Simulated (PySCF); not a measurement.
Relativistic terms along the 12-electron series

Hartree-Fock calculated with PySCF 2.14 for the closed shells 1s1/2, 2s1/2, 2p1/2, 2p3/2, 3s1/2, each ion in its own even-tempered s, p basis with a Gaussian nucleus. DC is four-component Dirac-Coulomb; Gaunt and Breit enter at first order (for levels, after relaxing the spinors in their mean field); X2C-1e keeps the bare 1/r₁₂; QED is absent.

```json
{"ion": "P³⁺", "E(DC) (hartree)": "-339.406", "DC − non-relativistic (hartree)": "-0.8473", "X2C-1e − DC (hartree)": "0.02743", "Gaunt (hartree)": "0.07475", "Breit (hartree)": "0.06956"}
{"ion": "Mn¹³⁺", "E(DC) (hartree)": "-1084.528", "DC − non-relativistic (hartree)": "-7.635", "X2C-1e − DC (hartree)": "0.1444", "Gaunt (hartree)": "0.4265", "Breit (hartree)": "0.3916"}
{"ion": "Br²³⁺", "E(DC) (hartree)": "-2269.558", "DC − non-relativistic (hartree)": "-31.91", "X2C-1e − DC (hartree)": "0.4205", "Gaunt (hartree)": "1.290", "Breit (hartree)": "1.179"}
{"ion": "Pd³⁴⁺", "E(DC) (hartree)": "-4103.923", "DC − non-relativistic (hartree)": "-101.8", "X2C-1e − DC (hartree)": "0.9960", "Gaunt (hartree)": "3.131", "Breit (hartree)": "2.855"}
{"ion": "La⁴⁵⁺", "E(DC) (hartree)": "-6531.938", "DC − non-relativistic (hartree)": "-254.5", "X2C-1e − DC (hartree)": "1.969", "Gaunt (hartree)": "6.269", "Breit (hartree)": "5.714"}
{"ion": "Er⁵⁶⁺", "E(DC) (hartree)": "-9610.535", "DC − non-relativistic (hartree)": "-547.0", "X2C-1e − DC (hartree)": "3.495", "Gaunt (hartree)": "11.15", "Breit (hartree)": "10.17"}
{"ion": "Pt⁶⁶⁺", "E(DC) (hartree)": "-13043.891", "DC − non-relativistic (hartree)": "-1004", "X2C-1e − DC (hartree)": "5.560", "Gaunt (hartree)": "17.56", "Breit (hartree)": "16.03"}
{"ion": "Th⁷⁸⁺", "E(DC) (hartree)": "-18098.908", "DC − non-relativistic (hartree)": "-1931", "X2C-1e − DC (hartree)": "9.314", "Gaunt (hartree)": "28.55", "Breit (hartree)": "26.11"}
{"ion": "Rf⁹²⁺", "E(DC) (hartree)": "-25625.003", "DC − non-relativistic (hartree)": "-3873", "X2C-1e − DC (hartree)": "16.72", "Gaunt (hartree)": "47.81", "Breit (hartree)": "43.89"}
```

Task: With what power of Z does each term grow between Z = 25 and Z = 104?

Result: DC − non-relativistic: 4.37; X2C-1e − DC: 3.33; Gaunt: 3.31; Breit: 3.31. One-electron relativistic terms scale as Z⁴α² at low Z and faster as Zα grows; two-electron ones (picture change, Gaunt, Breit) as Z³α².

Cost: 9 timed runs behind this took 69 s to 2.3 min of wall time each (median 1.8 min), on one thread of various AMD EPYC, Arm Neoverse and Intel Xeon processors. The hosts were shared, so the times are rough.
